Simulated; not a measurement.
Born–Oppenheimer molecular dynamics of C₂H₈AlF (12 atoms, charge 0, multiplicity 1). It starts at the highest image of a converged band, a first-order saddle point between two minima.

These are results of RKS LDA/6-31G*, not measurements.

* ensemble: NVE (velocity Verlet)
* time step: 0.5 fs
* steps asked: 200
* starting velocities drawn for: 100 K
* seed: 8157

First frame:

```xyz
12
Properties=species:S:1:pos:R:3
Al -0.023 -0.318 0.064
C -0.125 -0.118 2.135
H -1.183 -0.068 2.449
H 0.457 -0.608 2.938
H 0.285 0.915 2.097
F 1.437 0.249 -0.487
C -1.706 0.004 -0.820
H -2.515 -0.590 -0.358
H -1.990 1.071 -0.754
H -1.659 -0.262 -1.891
H 0.172 -2.032 0.486
H 0.098 -1.389 1.347
```

Problem. How far do the bonds stretch over the last three quarters of this one trajectory? (Pairs bonded in most of those frames.)

Solution. 
```json
{"bond": "Al1–C2", "mean (Å)": "1.941", "spread (Å)": "0.052", "shortest": "1.85", "longest": "2.02"}
{"bond": "Al1–F6", "mean (Å)": "1.668", "spread (Å)": "0.017", "shortest": "1.64", "longest": "1.70"}
{"bond": "Al1–C7", "mean (Å)": "1.953", "spread (Å)": "0.056", "shortest": "1.84", "longest": "2.05"}
{"bond": "C2–H3", "mean (Å)": "1.108", "spread (Å)": "0.012", "shortest": "1.09", "longest": "1.13"}
{"bond": "C2–H4", "mean (Å)": "1.107", "spread (Å)": "0.007", "shortest": "1.09", "longest": "1.12"}
{"bond": "C2–H5", "mean (Å)": "1.108", "spread (Å)": "0.008", "shortest": "1.09", "longest": "1.13"}
{"bond": "C7–H8", "mean (Å)": "1.108", "spread (Å)": "0.009", "shortest": "1.09", "longest": "1.13"}
{"bond": "C7–H9", "mean (Å)": "1.109", "spread (Å)": "0.007", "shortest": "1.09", "longest": "1.12"}
{"bond": "C7–H10", "mean (Å)": "1.104", "spread (Å)": "0.004", "shortest": "1.10", "longest": "1.11"}
{"bond": "H11–H12", "mean (Å)": "0.769", "spread (Å)": "0.013", "shortest": "0.75", "longest": "0.79"}
```

Mean temperature of the second half: 482 K. The conserved energy stayed within 0.033 meV per atom of its start (net change 0.026 meV per atom), so the integration is sound. The kinetic energy rose, since the run started high on the potential surface and went downhill. It ends in pieces (C2H6AlF + H2), so much of that is their flight and rotation, not heat. A run of 0.1 ps of so small a system gives no equilibrium averages. The orbitals stay closed-shell, which can raise the energy where a bond breaks towards radicals; this wasn't checked here.

Run time: 5.5 min on 1 thread of Arm Neoverse V2 (shared host), peak memory 0.11 GiB.
